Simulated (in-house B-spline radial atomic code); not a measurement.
Whole-atom quantities along the 12-electron series, configuration [Ne] 3s2. Breit and QED terms are first order and not part of the total energy; the density at the nucleus is averaged over the nuclear charge. Computed with a B-spline radial code for spherical atoms: Dirac-Hartree-Fock, average of the configuration, finite nuclei.

For ions that NIST doesn't list, the configuration is carried over from the isoelectronic series.

```
   ion    Z  E/Z² (Eh)  Σ<r²> (bohr²)  n(0)/Z³ (bohr⁻³)  Lamb diamagnetic shielding (ppm)  repulsion over attraction  Breit energy (eV)  vacuum polarisation (eV)  Dirac less non-relativistic energy (Eh)
 Hs96+  108    -2.4166        0.04433            16.123                           11857.4                   0.019304             1332.9                   -595.02                                 -4682.63
 Mt97+  109    -2.4291       0.043069            16.986                           12111.8                   0.019027            1380.76                   -634.56                                 -4908.45
 Ds98+  110     -2.442       0.041843            17.956                           12375.8                   0.018752            1430.34                   -677.21                                 -5144.95
 Rg99+  111          ?              ?                 ?                                 ?                          ?                  ?                         ?                                        ?
Cn100+  112          ?              ?                 ?                                 ?                          ?                  ?                         ?                                        ?
Fl102+  114    -2.4977       0.037259            22.824                           13535.6                   0.017665            1647.55                   -883.17                                 -6206.87
Mc103+  115    -2.5127       0.036188            24.326                           13854.9                   0.017397            1707.07                   -945.09                                 -6504.38
Lv104+  116          ?              ?                 ?                                 ?                          ?                  ?                         ?                                        ?
Ts105+  117     -2.544        0.03413            27.574                           14531.7                   0.016866            1832.95                  -1082.88                                 -7140.96
Og106+  118    -2.5605        0.03314             29.42                           14892.3                   0.016603             1899.7                  -1160.19                                 -7482.38
```

Question: Fill in the row of Rg99+.

Answer: E/Z² (Eh): -2.4554; Σ<r²> (bohr²): 0.040649; n(0)/Z³ (bohr⁻³): 19.084; Lamb diamagnetic shielding (ppm): 12650.5; repulsion over attraction: 0.018477; Breit energy (eV): 1481.81; vacuum polarisation (eV): -723.51; Dirac less non-relativistic energy (Eh): -5393.1.

Question: Fill in the row of Cn100+.

Answer: E/Z² (Eh): -2.469; Σ<r²> (bohr²): 0.039488; n(0)/Z³ (bohr⁻³): 20.237; Lamb diamagnetic shielding (ppm): 12934.5; repulsion over attraction: 0.018204; Breit energy (eV): 1535.06; vacuum polarisation (eV): -772.9; Dirac less non-relativistic energy (Eh): -5652.14.

Question: Fill in the row of Lv104+.

Answer: E/Z² (Eh): -2.5281; Σ<r²> (bohr²): 0.035146; n(0)/Z³ (bohr⁻³): 25.863; Lamb diamagnetic shielding (ppm): 14186; repulsion over attraction: 0.017131; Breit energy (eV): 1768.77; vacuum polarisation (eV): -1011.22; Dirac less non-relativistic energy (Eh): -6815.05.

Question: With what power of Z does the column «vacuum polarisation (eV)» change over this range?

Answer: A fit of the logarithm of its size against log Z from Z = 108 to 118 has slope 7.54.

Run times: 20 timed runs behind this took 0.02 to 0.57 s of wall time each (median 0.14 s), on one thread (processor not recorded).
